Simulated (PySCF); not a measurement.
Db⁶⁴⁺: ionisation energy

Db⁶⁴⁺ [Kr] 4d5 (6S) → Db⁶⁵⁺ [Kr] 4d4 (5D), as a difference of total energies. All numbers are calculated (PySCF 2.14, scalar relativity by spin-free X2C-1e, in an uncontracted even-tempered set (18 s from 10 bohr⁻², ratio 2.5; 14 p from 14 bohr⁻², ratio 2.5; 8 d from 14 bohr⁻², ratio 2.5; 4 f from 59 bohr⁻², ratio 2.7; 3 g from 89 bohr⁻², ratio 2.7)). Correlated levels: outer shells: [Ar] 3d10 frozen; virtual orbitals above 40 to 60 times the deepest correlated orbital energy dropped. The calculations carry no spin-orbit coupling.

| method | ionisation energy (eV) |
| --- | --- |
| UHF | 4475.7 |
| MP2 (outer shells) | 4475.6 |
| SCS-MP2 (outer shells) | 4475.4 |
| CCSD (outer shells) | 4475.6 |
| CCSD(T) (outer shells) | 4475.6 |

Spin-orbit coupling is strong in these open shells (close to jj coupling). The scalar numbers leave it out and a first-order estimate fails, so it can dominate the gap to the real levels.

Breit and QED terms and the two-electron picture change are absent.

For comparison: 4411 ± 24 eV (theoretical estimate listed by NIST; NIST Atomic Spectra Database, ionization energies).
